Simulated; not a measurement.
CH2AlBO. Total charge 0; spin multiplicity 1. The bonds changed during the relaxation, so this is another structure than the one it started from.

```
atom    x (Å)    y (Å)    z (Å)
  O1   0.4148  -1.0675  -2.0855
  C2   0.3149  -0.8951  -0.9463
  B3   0.1725  -0.6200   0.4575
 Al4  -0.4035   1.2313   0.5782
  H5   0.3732  -1.3880   1.3422
  H6  -0.8718   2.7393   0.6539
```

(1) What are the harmonic wavenumbers in cm⁻¹ at PBE0-D4/def2-TZVP (finite differences of forces, unscaled)? (Best estimate.)

(2) Is this a minimum?

(3) Give the ideal-gas thermochemistry at 298.15 K and 1 bar (rigid rotor, harmonic oscillator; point group Cs, symmetry number 1).

(4) And at 400, 500, 600, 800 and 1000 K?

(5) Rotational constants (cm⁻¹)?

Results:

(1) Computed: 92, 324, 370, 391, 525, 528, 657, 829, 1087, 1946, 2092, 2681.

(2) Yes, all 12 modes are real.

(3) Zero-point energy 68.9 kJ/mol; H(298) − E = 85.2 kJ/mol; entropy 302.4 J/(mol·K), of which translation 161.4, rotation 104.2, vibration 36.8; G(298) − E = -4.9 kJ/mol. Modes under 100 cm⁻¹ are hindered rotations or soft bends, so the harmonic entropy is rough.

(4) 
```csv
T (K),H − E (kJ/mol),S (J/mol/K),G − E (kJ/mol)
400,93.8,326.9,-37.0
500,103.0,347.4,-70.7
600,112.8,365.3,-106.4
800,133.9,395.6,-182.6
1000,156.3,420.6,-264.3
```

(5) 0.7205, 0.1086, 0.09439.

Wall-clock times of runs on this molecule (6 atoms): PBE0-D4/def2-TZVP relaxation, 16 s; PBE0-D4/def2-TZVP vibrational analysis, 57 s. They ran on 2 threads of Arm Neoverse V1. The hosts were shared with other jobs. The program was a development build.
